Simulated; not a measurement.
One change: `[CH3][AlH][N]([SiH3])[SiH3]` becomes `[CH3][Zn][N]([SiH3])[SiH3]`.

PBE0-D4/def2-TZVP geometries, multiplicity 1. Each molecule was computed in one conformer, which needn't be the lowest.

Scalar relativity is left out up to krypton.

| property | `[CH3][AlH][N]([SiH3])[SiH3]` |
| --- | --- |
| HOMO–LUMO gap (ωB97M-V/def2-TZVPP) / eV | 10.69 |
| LUMO energy (ωB97M-V/def2-TZVPP) / eV | 0.71 |
| HOMO–LUMO gap (PBE0/def2-TZVPP) / eV | 6.89 |
| HOMO–LUMO gap (PBE/def2-TZVPP) / eV | 4.87 |
| LUMO energy (PBE/def2-TZVPP) / eV | -1.60 |
| HOMO–LUMO gap (B3LYP/def2-TZVPP) / eV | 6.47 |

Problem. Give the same properties after the change, and the shifts. (An estimate is asked.)

Solution. The calculation gave: 
```csv
property,`[CH3][Zn][N]([SiH3])[SiH3]`,shift
HOMO–LUMO gap (ωB97M-V/def2-TZVPP) / eV,10.45,-0.24
LUMO energy (ωB97M-V/def2-TZVPP) / eV,0.89,0.18
HOMO–LUMO gap (PBE0/def2-TZVPP) / eV,6.68,-0.21
HOMO–LUMO gap (PBE/def2-TZVPP) / eV,4.61,-0.26
LUMO energy (PBE/def2-TZVPP) / eV,-1.43,0.17
HOMO–LUMO gap (B3LYP/def2-TZVPP) / eV,6.23,-0.24
```

With PBE0 the HOMO rises by 0.43 eV and the LUMO rises by 0.21 eV, so the gap narrows by about 0.22 eV. PBE moves the HOMO by 0.43 eV and ωB97M-V by 0.41 eV.

B3LYP here is the variant with VWN-RPA as its local correlation; programs differ in this.

Positive LUMOs are unbound, so they and the gaps depend on the basis.

Wall-clock times of runs on species here (14 to 15 atoms): B97M-V/def2-TZVPP single point, 3.5 s; PBE0-D4/def2-TZVPP single point (2 runs), 2 to 5.5 s each; PBE0-D4/def2-TZVP relaxation (2 runs), 19 to 55 s each; PBE0-D4/def2-TZVP vibrational analysis, 2.1 min. They ran on one NVIDIA H100 GPU, with 2 threads of AMD EPYC 7R13. The hosts and some GPUs were shared, so the times are rough. The program was a development build.
